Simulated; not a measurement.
Cost and result for the atomization energy of C2H5NOSe, SMILES `CNC(O)=[Se]` (10 atoms, 9 bonds).

```csv
atom,x (Å),y (Å),z (Å)
C1,0.013,-0.630,-1.222
N2,0.301,0.258,-0.121
C3,-0.333,0.202,1.056
O4,0.054,1.096,1.973
Se5,-1.633,-0.976,1.445
H6,-1.031,-0.534,-1.527
H7,0.667,-0.366,-2.053
H8,0.184,-1.668,-0.932
H9,1.023,0.947,-0.262
H10,0.755,1.673,1.643
```

Charge 0, multiplicity 1. Correlated methods include outer-core shells of Se, which these sets cover unevenly. Scalar relativity is left out up to krypton. The geometry is a stationary point of PBE0-D4/def2-TZVP. It is one conformer, not always the lowest. Program: an electronic-structure code. All runs use 4 threads of a server CPU on a shared host. Times are those of one run each, without the atoms' runs, and a repeat can differ threefold. Electronic energies, without spin–orbit coupling; frozen cores. CCSD(T)/CBS adds CCSD(T) − MP2 in def2-TZVPP to the MP2 limit, and its time is that of the two runs behind it. T1 = 0.015. With those shells the extrapolation isn't a true limit. B3LYP takes the VWN-RPA correlation (the form of Gaussian; ORCA's B3LYP/G).

CCSD(T)/CBS is a level of theory with its own doubt, some kJ/mol a heavy atom from the limit and from the frozen cores, so smaller differences don't rank the functionals.

| level | functions | wall time |
| --- | --- | --- |
| LDA (SPW92)/def2-TZVPP | 242 | 1.4 s |
| BLYP-D4/def2-TZVPP | 242 | 2.7 s |
| PBE0-D4/def2-TZVPP | 242 | 3.6 s |
| BHLYP-D4/def2-TZVPP | 242 | 3.9 s |
| B3LYP-D4/def2-TZVPP (with forces) | 242 | 5.5 s |
| B2PLYP/def2-TZVPP | 242 | 7.5 s |
| PBE-QIDH/def2-TZVPP | 242 | 7.5 s |
| CCSD(T)/def2-SVP | 113 | 12 s |
| B97M-V/def2-TZVPP | 242 | 12 s |
| ωB97M-V/def2-TZVPP (with forces) | 242 | 14 s |
| MP2/def2-QZVPP | 467 | 31 s |
| CCSD(T)/def2-TZVPP | 242 | 4.6 min |
| CCSD(T)/CBS(def2) | – | 5.2 min |

Q: What atomization energy does each give, and how far from CCSD(T)/CBS? (Estimate.)

A: The calculation gave: 
```json
{"level": "LDA (SPW92)/def2-TZVPP", "atomization (kJ/mol)": "4432.6", "difference from CCSD(T)/CBS": "692.1", "per bond": "76.9"}
{"level": "BLYP-D4/def2-TZVPP", "atomization (kJ/mol)": "3777.5", "difference from CCSD(T)/CBS": "37.0", "per bond": "4.1"}
{"level": "PBE0-D4/def2-TZVPP", "atomization (kJ/mol)": "3768.8", "difference from CCSD(T)/CBS": "28.3", "per bond": "3.1"}
{"level": "BHLYP-D4/def2-TZVPP", "atomization (kJ/mol)": "3580.3", "difference from CCSD(T)/CBS": "-160.2", "per bond": "-17.8"}
{"level": "B3LYP-D4/def2-TZVPP (with forces)", "atomization (kJ/mol)": "3748.8", "difference from CCSD(T)/CBS": "8.3", "per bond": "0.9"}
{"level": "B2PLYP/def2-TZVPP", "atomization (kJ/mol)": "3700.9", "difference from CCSD(T)/CBS": "-39.6", "per bond": "-4.4"}
{"level": "PBE-QIDH/def2-TZVPP", "atomization (kJ/mol)": "3709.2", "difference from CCSD(T)/CBS": "-31.3", "per bond": "-3.5"}
{"level": "CCSD(T)/def2-SVP", "atomization (kJ/mol)": "3500.7", "difference from CCSD(T)/CBS": "-239.8", "per bond": "-26.6"}
{"level": "B97M-V/def2-TZVPP", "atomization (kJ/mol)": "3735.3", "difference from CCSD(T)/CBS": "-5.2", "per bond": "-0.6"}
{"level": "ωB97M-V/def2-TZVPP (with forces)", "atomization (kJ/mol)": "3747.4", "difference from CCSD(T)/CBS": "6.9", "per bond": "0.8"}
{"level": "MP2/def2-QZVPP", "atomization (kJ/mol)": "3779.9", "difference from CCSD(T)/CBS": "39.4", "per bond": "4.4"}
{"level": "CCSD(T)/def2-TZVPP", "atomization (kJ/mol)": "3618.2", "difference from CCSD(T)/CBS": "-122.3", "per bond": "-13.6"}
{"level": "CCSD(T)/CBS(def2)", "atomization (kJ/mol)": "3740.5", "difference from CCSD(T)/CBS": "0.0", "per bond": "0.0"}
```

The D4 term adds +34.5 kJ/mol with B3LYP and +17.9 kJ/mol with PBE0; it sums over pairs of atoms, weighted by their polarisabilities, and B3LYP, whose exchange is more repulsive, gets the larger term. From r2SCAN to r2SCAN0 (25 % exact exchange), in def2-TZVPP and without D4, the atomization energy moves by −91.6 kJ/mol: exact exchange takes away binding that semilocal exchange gives to molecules. Leaving LDA and LC-ωPBE aside and taking each functional with its dispersion term where it has one, the values spread over 306.6 kJ/mol, from BHLYP-D4 to PBE-D4. LDA lies +567.0 kJ/mol from PBE without D4, its usual overbinding.

For some Ge, Se and Sn compounds the MP2-based and the directly extrapolated limit differ by 10 to 25 kJ/mol.
